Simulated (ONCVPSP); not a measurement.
# Pseudopotential generation for Th: ONCV, PBEsol, scalar-relativistic.

Input for ONCVPSP 4.0.1:

```
# ATOM AND REFERENCE CONFIGURATION
# atsym  z   nc   nv     iexc    psfile
  Th 90.00   13    5  -116133      upf
#
#   n    l    f
    1    0    2.00
    2    0    2.00
    2    1    6.00
    3    0    2.00
    3    1    6.00
    3    2   10.00
    4    0    2.00
    4    1    6.00
    4    2   10.00
    4    3   14.00
    5    0    2.00
    5    1    6.00
    5    2   10.00
    6    0    2.00
    6    1    6.00
    6    2    2.00
    7    0    1.75
    7    1    0.25
#
# PSEUDOPOTENTIAL AND OPTIMIZATION
# lmax
    3
#
#   l,   rc,      ep,       ncon, nbas, qcut
    0    2.60    0.00    3    6    5.00
    1    2.90    0.00    3    6    4.60
    2    4.00    0.00    3    8    3.30
    3    3.85    0.16    3    7    2.90
#
# LOCAL POTENTIAL
# lloc, lpopt,  rc(5),   dvloc0
    4    5    2.40    0.00
#
# VANDERBILT-KLEINMAN-BYLANDER PROJECTORs
# l, nproj, debl
    0    2    3.60
    1    2    1.00
    2    2    2.90
    3    2    1.90
#
# MODEL CORE CHARGE
# icmod, fcfact, rcfact
    1    0.50    0.00
#
# LOG DERIVATIVE ANALYSIS
# epsh1, epsh2, depsh
   -3.00    5.00    0.02
#
# OUTPUT GRID
# rlmax, drl
    6.00    0.01
#
# TEST CONFIGURATIONS
# ncnf
    4
# nvcnf
#   n    l    f
    5
    6    0    2.00
    6    1    6.00
    6    2    2.00
    7    0    2.00
    7    1    0.00
#
    5
    6    0    2.00
    6    1    6.00
    6    2    2.00
    7    0    1.00
    7    1    0.00
#
    5
    6    0    2.00
    6    1    6.00
    6    2    2.00
    7    0    0.00
    7    1    0.00
#
    5
    6    0    2.00
    6    1    6.00
    6    2    1.00
    7    0    0.00
    7    1    0.00
#
```

Command:

```bash
oncvpsp.x < Th.dat > Th.out
```

Resulting log (shortened: citation, most of the input echo, consistency checks and plot data are left out):

```
ONCVPSP  (Optimized Norm-Conservinng Vanderbilt PSeudopotential)
scalar-relativistic version 4.0.1

#   n    l    f        energy (Ha)
    1    0    2.00    -4.0434675E+03
    2    0    2.00    -7.4981230E+02
    2    1    6.00    -6.2722985E+02
    3    0    2.00    -1.8793005E+02
    3    1    6.00    -1.5372459E+02
    3    2   10.00    -1.2311853E+02
    4    0    2.00    -4.7246237E+01
    4    1    6.00    -3.6067891E+01
    4    2   10.00    -2.4503579E+01
    4    3   14.00    -1.2119277E+01
    5    0    2.00    -1.0421436E+01
    5    1    6.00    -7.0131855E+00
    5    2   10.00    -3.3521276E+00
    6    0    2.00    -1.7015385E+00
    6    1    6.00    -8.7054655E-01
    6    2    2.00    -1.2396608E-01
    7    0    1.75    -1.7136114E-01
    7    1    0.25    -5.1561349E-02

Reference configufation results
  iterations    21
  all-electron total energy (Ha)   -2.64410185D+04

Begin loop to  construct optimized pseudo wave functions
and semi-local pseudopoentials for all angular momenta

Calculating optimized projector #   1

 for l=   0

    Fraction of norm inside rc  0.972532
    Optimizing pswf for qcut=   5.00 a_B^-1,  ecut=  12.49 Ha
    Residual kinetic energy error=  1.82D-06 Ha

    Energy error per electron        Cutoff
         Ha          eV             Ha
         0.01000     0.27211        5.85
         0.00100     0.02721        8.14
         0.00010     0.00272        9.78
         0.00001     0.00027       11.32

Calculating optimized projector #   2

 for l=   0

    Fraction of norm inside rc  0.114063
    Optimizing pswf for qcut=   5.00 a_B^-1,  ecut=  12.49 Ha
    Residual kinetic energy error=  1.00D-06 Ha

    Energy error per electron        Cutoff
         Ha          eV             Ha
         0.01000     0.27211        4.76
         0.00100     0.02721        7.81
         0.00010     0.00272        9.70
         0.00001     0.00027       11.13

Calculating optimized projector #   1

 for l=   1

    Fraction of norm inside rc  0.935391
    Optimizing pswf for qcut=   4.60 a_B^-1,  ecut=  10.59 Ha
    Residual kinetic energy error=  7.81D-07 Ha

    Energy error per electron        Cutoff
         Ha          eV             Ha
         0.01000     0.27211        3.29
         0.00100     0.02721        4.23
         0.00010     0.00272        6.10
         0.00001     0.00027        8.59

Calculating optimized projector #   2

 for l=   1

    Fraction of norm inside rc  0.045750
    Optimizing pswf for qcut=   4.60 a_B^-1,  ecut=  10.59 Ha
    Residual kinetic energy error=  4.03D-07 Ha

    Energy error per electron        Cutoff
         Ha          eV             Ha
         0.01000     0.27211        2.32
         0.00100     0.02721        3.52
         0.00010     0.00272        5.02
         0.00001     0.00027        8.41

   Wellstate for l =  2  n = 10
     eigenvalue =   2.7760
     asymptotic potential =   3.2760
     half-point radius =  6.3494

Calculating optimized projector #   1

 for l=   2

    Fraction of norm inside rc  0.792016
    Optimizing pswf for qcut=   3.30 a_B^-1,  ecut=   5.45 Ha
    Residual kinetic energy error=  2.63D-06 Ha

    Energy error per electron        Cutoff
         Ha          eV             Ha
         0.01000     0.27211        2.80
         0.00100     0.02721        3.69
         0.00010     0.00272        4.54
         0.00001     0.00027        5.43

Calculating optimized projector #   2

 for l=   2

    Fraction of norm inside rc  0.240638
    Optimizing pswf for qcut=   3.30 a_B^-1,  ecut=   5.45 Ha
    Residual kinetic energy error=  3.70D-04 Ha

    Energy error per electron        Cutoff
         Ha          eV             Ha
         0.01000     0.27211        4.90
         0.00100     0.02721        5.55
         0.00010     0.00272        7.11
         0.00001     0.00027       21.77

WARNING wellstate: localized bound state found for n= 5 l= 3
WARNING this state with energy -0.15344753
WARNING will be used for the first projector

   Wellstate for l =  3  n =  9
     eigenvalue =   1.7466
     asymptotic potential =   2.2466
     half-point radius =  7.5787

Calculating optimized projector #   1

 for l=   3

    Fraction of norm inside rc  0.981952
    Optimizing pswf for qcut=   2.90 a_B^-1,  ecut=   4.21 Ha
    Residual kinetic energy error=  2.09D-02 Ha

    Energy error per electron        Cutoff
         Ha          eV             Ha
         0.01000     0.27211        6.13
         0.00100     0.02721       17.57
         0.00010     0.00272       36.70
         0.00001     0.00027       81.36

Calculating optimized projector #   2

 for l=   3

    Fraction of norm inside rc  0.205872
    Optimizing pswf for qcut=   2.90 a_B^-1,  ecut=   4.21 Ha
    Residual kinetic energy error=  1.84D-01 Ha

    Energy error per electron        Cutoff
         Ha          eV             Ha
         0.01000     0.27211       19.60
         0.00100     0.02721       36.80
         0.00010     0.00272       78.91

Construct Vanderbilt / Kleinmman-Bylander projectors

B matrix Hermiticity error, ll=   0
   1   2    1.4598E-04

  Orthonormal projector coefficients  4.4129E+00  5.2613E-01

B matrix Hermiticity error, ll=   1
   1   2    4.2031E-05

  Orthonormal projector coefficients  2.0375E+00  3.1768E-01

B matrix Hermiticity error, ll=   2
   1   2   -1.3103E-04

  Orthonormal projector coefficients  4.7323E+00  8.2899E-01

B matrix Hermiticity error, ll=   3
   1   2   -1.5620E-04

  Orthonormal projector coefficients  1.0622E+01 -1.1872E+00

Model core correction analysis
  based on d2Exc/dn_idn_j

d2excae - all-electron derivatives

   -2.356520D-02   -1.899057D-02   -5.821437D-03   -1.741411D-03
   -9.303335D-04
   -1.899082D-02   -2.030257D-02   -1.044302D-02   -3.214848D-03
   -9.239503D-04
   -5.830293D-03   -1.051404D-02   -1.404883D-02   -9.820182D-03
   -2.190463D-03
   -1.759098D-03   -3.369220D-03   -1.027748D-02   -1.108823D-02
   -2.999675D-03
   -9.437904D-04   -1.053710D-03   -3.003392D-03   -3.932438D-03
   -1.337844D-03

d2excps - pseudofunction derivatives with no core correction

   -3.675868D-02   -2.588037D-02   -6.958933D-03   -3.218581D-03
   -1.441218D-03
   -2.588174D-02   -2.354365D-02   -1.085829D-02   -3.957663D-03
   -1.202869D-03
   -6.968033D-03   -1.092923D-02   -1.455257D-02   -1.007146D-02
   -2.256062D-03
   -3.236833D-03   -4.112052D-03   -1.052878D-02   -1.118339D-02
   -3.062990D-03
   -1.454788D-03   -1.332628D-03   -3.068910D-03   -3.995741D-03
   -1.367317D-03

rms 2nd derivative error    3.400079E-03

Polynomial model core charge

d2excps - pseudofunction derivatives with core correction

   -2.012228D-02   -1.767847D-02   -6.106472D-03   -1.486108D-03
   -8.047628D-04
   -1.767864D-02   -1.905078D-02   -1.041788D-02   -3.159441D-03
   -8.542273D-04
   -6.115334D-03   -1.048881D-02   -1.457835D-02   -1.001097D-02
   -2.217583D-03
   -1.503772D-03   -3.313787D-03   -1.046830D-02   -1.100727D-02
   -3.001245D-03
   -8.181986D-04   -9.839607D-04   -3.030443D-03   -3.934005D-03
   -1.341409D-03

rms 2nd derivative error    8.382568E-04

Pseudoatom total energy  -36.460261

Diagnostic tests using Vanderbilt-Kleinman-Bylander pseudopotentials
  1 or more projectors used as specified by nproj input data

   l    rcore       rmatch      e in        delta e   norm test  slope test

   0   2.6068702   2.6860204  -1.7015385   0.0000015   1.0000641   1.0000554
   0   2.6068702   2.6860204  -0.1713611   0.0000033   1.0000448   1.0000132

   1   2.9032408   2.9913895  -0.8705465   0.0000012   1.0000908   1.0000919
   1   2.9032408   2.9913895  -0.0515613   0.0000011   1.0000309   1.0000159

   2   4.0102737   4.1320343  -0.1239661  -0.0000072   1.0000598   1.0000190
   2   4.0102737   4.1320343   2.7760339   0.0001322   1.0002159   1.0002159

   3   3.8688878   3.9863556  -0.1534475  -0.0000716   0.9976473   0.9974884
   3   3.8688878   3.9863556   1.7465525  -0.0021194   0.9973460   0.9973460

 Testing for bound ghosts
   n   l    E NL Schr. Eq   E Basis Diag.   E Cutoff

   1   0       -1.701537       -1.701536     19.07
   2   0       -0.171358       -0.163432     19.07

   2   1       -0.870545       -0.870546     18.58
   3   1       -0.051560       -0.029122     18.58

   3   2       -0.123973       -0.123922     21.46

       3                       -0.152896     19.91  WARNING - GHOST(-)

 Testing for highly-localized positive-energy ghosts
       l    <radius>/rc     E Basis Diag.   E Cutoff

       0        0.660264        4.602234     19.07  WARNING - GHOST(+)

       2        0.576202        8.572885     21.46  WARNING - GHOST(+)

       3        0.893006       12.205496     19.91  WARNING - GHOST(+)

       3        0.870778       21.685140     19.91  WARNING - GHOST(+)

Test configuration 0

   n   l     f        eae           eps        diff
   1   0  2.0000-4043.46749528
   2   0  2.0000 -749.81230193
   2   1  6.0000 -627.22985048
   3   0  2.0000 -187.93005067
   3   1  6.0000 -153.72459303
   3   2 10.0000 -123.11853037
   4   0  2.0000  -47.24623741
   4   1  6.0000  -36.06789050
   4   2 10.0000  -24.50357887
   4   3 14.0000  -12.11927682
   5   0  2.0000  -10.42143604
   5   1  6.0000   -7.01318550
   5   2 10.0000   -3.35212763
   6   0  2.0000   -1.70153849   -1.70153702    1.47D-06
   6   1  6.0000   -0.87054655   -0.87054538    1.17D-06
   6   2  2.0000   -0.12396608   -0.12397331   -7.23D-06
   7   0  1.7500   -0.17136114   -0.17135788    3.26D-06
   7   1  0.2500   -0.05156135   -0.05156021    1.14D-06

    Total energies and differences
      AE_ref= -2.64410185D+04  AE_tst= -2.64410185D+04  dif=  0.00D+00
      PS_ref= -3.64602608D+01  PS_tst= -3.64602608D+01  dif= -2.70D-13
      PSP excitation error=  2.70D-13

Test configuration 1

   n   l     f        eae           eps        diff
   1   0  2.0000-4043.45462757
   2   0  2.0000 -749.79951678
   2   1  6.0000 -627.21707231
   3   0  2.0000 -187.91722871
   3   1  6.0000 -153.71177180
   3   2 10.0000 -123.10571625
   4   0  2.0000  -47.23340115
   4   1  6.0000  -36.05505643
   4   2 10.0000  -24.49074794
   4   3 14.0000  -12.10644432
   5   0  2.0000  -10.40862770
   5   1  6.0000   -7.00039851
   5   2 10.0000   -3.33938779
   6   0  2.0000   -1.68885195   -1.68859343    2.59D-04
   6   1  6.0000   -0.85806932   -0.85797695    9.24D-05
   6   2  2.0000   -0.11402577   -0.11404828   -2.25D-05
   7   0  2.0000   -0.16345139   -0.16340774    4.36D-05

    Total energies and differences
      AE_ref= -2.64410185D+04  AE_tst= -2.64410482D+04  dif= -2.97D-02
      PS_ref= -3.64602608D+01  PS_tst= -3.64900099D+01  dif= -2.97D-02
      PSP excitation error= -2.19D-07

Test configuration 2

   n   l     f        eae           eps        diff
   1   0  2.0000-4043.67835733
   2   0  2.0000 -750.02241200
   2   1  6.0000 -627.43996843
   3   0  2.0000 -188.14020555
   3   1  6.0000 -153.93474940
   3   2 10.0000 -123.32863621
   4   0  2.0000  -47.45640830
   4   1  6.0000  -36.27804975
   4   2 10.0000  -24.71371584
   4   3 14.0000  -12.32941610
   5   0  2.0000  -10.63139687
   5   1  6.0000   -7.22305271
   5   2 10.0000   -3.56173409
   6   0  2.0000   -1.91049961   -1.91233737   -1.84D-03
   6   1  6.0000   -1.07912492   -1.08003321   -9.08D-04
   6   2  2.0000   -0.31908940   -0.31919088   -1.01D-04
   7   0  1.0000   -0.34929832   -0.34959147   -2.93D-04

    Total energies and differences
      AE_ref= -2.64410185D+04  AE_tst= -2.64407935D+04  dif=  2.25D-01
      PS_ref= -3.64602608D+01  PS_tst= -3.62351356D+01  dif=  2.25D-01
      PSP excitation error= -1.74D-04

Test configuration 3

   n   l     f        eae           eps        diff
   1   0  2.0000-4043.93598506
   2   0  2.0000 -750.27895290
   2   1  6.0000 -627.69650509
   3   0  2.0000 -188.39678286
   3   1  6.0000 -154.19132394
   3   2 10.0000 -123.58514972
   4   0  2.0000  -47.71292640
   4   1  6.0000  -36.53453403
   4   2 10.0000  -24.97015760
   4   3 14.0000  -12.58585816
   5   0  2.0000  -10.88731499
   5   1  6.0000   -7.47872304
   5   2 10.0000   -3.81683841
   6   0  2.0000   -2.16371921   -2.16858512   -4.87D-03
   6   1  6.0000   -1.33001293   -1.33251417   -2.50D-03
   6   2  2.0000   -0.54745499   -0.54768131   -2.26D-04

    Total energies and differences
      AE_ref= -2.64410185D+04  AE_tst= -2.64403451D+04  dif=  6.73D-01
      PS_ref= -3.64602608D+01  PS_tst= -3.57858254D+01  dif=  6.74D-01
      PSP excitation error= -1.01D-03

Test configuration 4

psatom: WARNING lschvkbb convergence error n,l,iter=   3   1   4
ea(ii),et,emin,emax -5.663381E-02 -6.229719E-02 -6.229719E-02 -6.229719E-02
run_config: WARNING for fully non-local PS atom, stg. 1
 WARNING no output for configuration 5
```

The run took about 4.9 s on one core of a shared server CPU.
